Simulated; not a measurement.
C₂H₉GaN, that is [Ga(NMe2)H3]- with one electron fewer. Total charge 0; doublet. Geometry PBE-D4/def2-SVPD, that of the charge -1 singlet.

Cartesian coordinates in Å:
```
Ga -0.408 -1.707 -0.288
N 0.443 0.040 0.062
C 0.116 0.667 1.311
C 0.413 0.987 -1.015
H 0.837 1.492 1.567
H 0.145 -0.070 2.140
H -0.911 1.146 1.334
H 0.671 0.496 -1.977
H -0.593 1.488 -1.163
H 1.145 1.825 -0.857
H -0.099 -2.625 1.013
H 0.259 -2.265 -1.655
H -2.017 -1.473 -0.472
```

(1) Estimate the α-spin orbital energies around the gap (eV) with PBE-D4/def2-TZVPD, r2SCAN-D4/def2-TZVPD, PBE0-D4/def2-TZVPD.

Results:

(1) 
```
orbital  PBE-D4/def2-TZVPD  r2SCAN-D4/def2-TZVPD  PBE0-D4/def2-TZVPD
 HOMO−5             -10.15                -10.49              -11.63
 HOMO−4              -9.65                -10.12              -11.33
 HOMO−3              -8.26                 -8.72               -9.87
 HOMO−2              -7.13                 -7.79               -8.98
 HOMO−1              -6.46                 -6.64               -7.45
   HOMO              -6.16                 -6.34               -7.21
   LUMO              -0.76                 -0.12               -0.20
 LUMO+1               0.09                  0.64                0.62
 LUMO+2               0.10                  0.84                0.81
 LUMO+3               0.44                  1.27                1.03
 LUMO+4               0.72                  1.53                1.30
 LUMO+5               0.84                  1.62                1.48
 β HOMO              -6.12                 -6.32               -7.19
 β LUMO              -5.44                 -5.13               -4.45
```

Wall time of the runs with 13 atoms in the input: PBE-D4/def2-TZVPD single point, 9.5 s; PBE0-D4/def2-TZVPD single point, 15 s; r2SCAN-D4/def2-TZVPD single point, 19 s. They ran on 2 threads of Arm Neoverse V2. Launch command: `dft run in.yaml --threads 2 --pin off --events-out ev --progress --plain --max-ram 4352MiB`. The times give a sense of scale, and aren't a controlled comparison. The hosts were shared, so the times are rough. The program was a development build.
